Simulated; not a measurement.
Consider the formal exchange of groups at the Al–C bond: `[OH][AlH][CH2]N[SiH3]` + `C[SiH](O)F` → `C[Si](O)(F)[AlH][OH]` + `CN[SiH3]`.

Computed with an electronic-structure code on PBE0-D4/def2-TZVP structures; ΔE is electronic, products minus reactants. CBS: MP2 limit from def2 TZ/QZ plus the TZ coupled-cluster correction, frozen cores. Functionals use def2-TZVPP. B3LYP here is the variant with VWN-RPA as its local correlation; programs differ in this. One conformer a species, not always the lowest.

CCSD(T)/CBS gives +6.5 kJ/mol.

Q: Another level gave +5.9 kJ/mol. Which?
A. CCSD(T)/def2-TZVPP
B. B3LYP-D4/def2-TZVPP
C. PBE/def2-TZVPP
D. ωB97M-V/def2-TZVPP

A: A. CCSD(T)/def2-TZVPP 5.9, PBE -6.0, ωB97M-V 12.8, B3LYP-D4 0.2 kJ/mol.

Largest T1 diagnostic among the species: 0.013.

The D4 term adds +4.1 kJ/mol with B3LYP and +2.1 kJ/mol with PBE0; it sums over pairs of atoms, weighted by their polarisabilities, and B3LYP, whose exchange is more repulsive, gets the larger term. In def2-TZVPP, CCSD(T) changes the Hartree–Fock value by +10.5 kJ/mol (the triples alone add +1.6 kJ/mol) and MP2 changes it by +16.9 kJ/mol. From PBE to PBE0 (25 % exact exchange), in def2-TZVPP and without D4, ΔE moves by +3.8 kJ/mol.

CCSD(T)/CBS has its own doubt, a few kJ/mol and more with outer-core shells, so smaller differences from it don't rank the levels.

Wall times of runs on species here (9 to 13 atoms): PBE0-D4/def2-TZVPP single point (4 runs), 2.2 to 5.5 s each on 2 to 4 threads, plus one NVIDIA H100 GPU for one of the runs; PBE0-D4/def2-TZVP vibrational analysis (2 runs), 1.8 to 2.8 min each on 2 threads. They ran on AMD EPYC 7R13 or Arm Neoverse V1 (where recorded). Some hosts and some GPUs were shared, so the times are rough. The program was a development build.
